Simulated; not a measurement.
One change: `O[SiH2][AlH][Cl]` becomes `[OH][AlH][SiH2]O`.

PBE0-D4/def2-TZVP geometries, multiplicity 1. Each molecule was computed in one conformer, which needn't be the lowest.

| property | `O[SiH2][AlH][Cl]` |
| --- | --- |
| zero-point energy (PBE0-D4/def2-TZVP) / kJ/mol | 103.6 |
| size of the dipole moment (PBE/def2-TZVPP) / D | 0.98 |
| HOMO energy (ωB97M-V/def2-TZVPP) / eV | -9.60 |
| HOMO energy (PBE/def2-TZVPP) / eV | -6.46 |
| ideal-gas entropy at 298 K and 1 bar (rigid rotor, harmonic PBE0-D4/def2-TZVP) / J/(mol·K) | 367 |
| HOMO–LUMO gap (PBE0/def2-TZVPP) / eV | 5.54 |

(1) Give the same properties after the change, and the shifts. (Estimate.)

## Answers

(1) Computed: 
```csv
property,`[OH][AlH][SiH2]O`,shift
zero-point energy (PBE0-D4/def2-TZVP) / kJ/mol,135.4,31.8
size of the dipole moment (PBE/def2-TZVPP) / D,1.49,0.51
HOMO energy (ωB97M-V/def2-TZVPP) / eV,-9.14,0.46
HOMO energy (PBE/def2-TZVPP) / eV,-5.93,0.53
"ideal-gas entropy at 298 K and 1 bar (rigid rotor, harmonic PBE0-D4/def2-TZVP) / J/(mol·K)",357,-10
HOMO–LUMO gap (PBE0/def2-TZVPP) / eV,5.65,0.11
```

With PBE0 the HOMO rises by 0.49 eV and the LUMO rises by 0.59 eV, so the gap widens by about 0.10 eV. PBE moves the HOMO by 0.53 eV and ωB97M-V by 0.46 eV. The zero-point energy changes by 31.8 kJ/mol with +3 modes. Dipoles are sizes alone; their direction can turn. Modes under 60 cm⁻¹, often nearly free rotors, make the harmonic entropy too high.

Wall times of runs on species here (8 to 9 atoms): PBE0-D4/def2-TZVPP single point (2 runs), 3.4 to 4 s each; B97M-V/def2-TZVPP single point (2 runs), 10 to 12 s each; wB97M-V/def2-TZVPP single point (2 runs), 15 to 16 s each; PBE0-D4/def2-TZVP relaxation (2 runs), 48 to 84 s each; PBE0-D4/def2-TZVP vibrational analysis (2 runs), 2 to 2.4 min each. They ran on 2 threads of Arm Neoverse V1. The hosts were shared, so the times are rough. The program was a development build.
